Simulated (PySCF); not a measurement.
siletan-3-ol (C3H8OSi), SMILES C1(O)C[SiH2]C1.

Geometry: TPSSh-D3(BJ)/def2-SVP. One conformer was computed; it need not be the lowest.

Two levels are set side by side: TDA-PBE/def2-SVPD (PySCF) and TDA-B3LYP/def2-SVPD (PySCF). Vertical, same geometry. The lowest singlet is HOMO→LUMO 96 % with PBE and HOMO→LUMO 48 %, HOMO→LUMO+1 48 % with the other functional; states are paired by order. Differences are taken from unrounded values.

```json
[
 {"quantity": "lowest singlet excitation (eV)", "TDA-B3LYP": "6.50", "TDA-PBE": "5.87", "TDA-PBE minus TDA-B3LYP": "-0.63"},
 {"quantity": "lowest triplet excitation (TDA) (eV)", "TDA-B3LYP": "6.24", "TDA-PBE": "5.64", "TDA-PBE minus TDA-B3LYP": "-0.59"},
 {"quantity": "first bright state (f over 0.05) (eV)", "TDA-B3LYP": "7.54", "TDA-PBE": "7.15", "TDA-PBE minus TDA-B3LYP": "-0.40"},
 {"quantity": "its oscillator strength", "TDA-B3LYP": "0.06", "TDA-PBE": "0.09", "TDA-PBE minus TDA-B3LYP": "0.03"}
]
```

Functionals without exact exchange tend to place singlet excitations lower, as here. Differences between two approximate levels are no errors against the true value.

Rough cost on one machine, each run with all the roots and properties that it gave: TDA-B3LYP against TDA-PBE about 2 times.
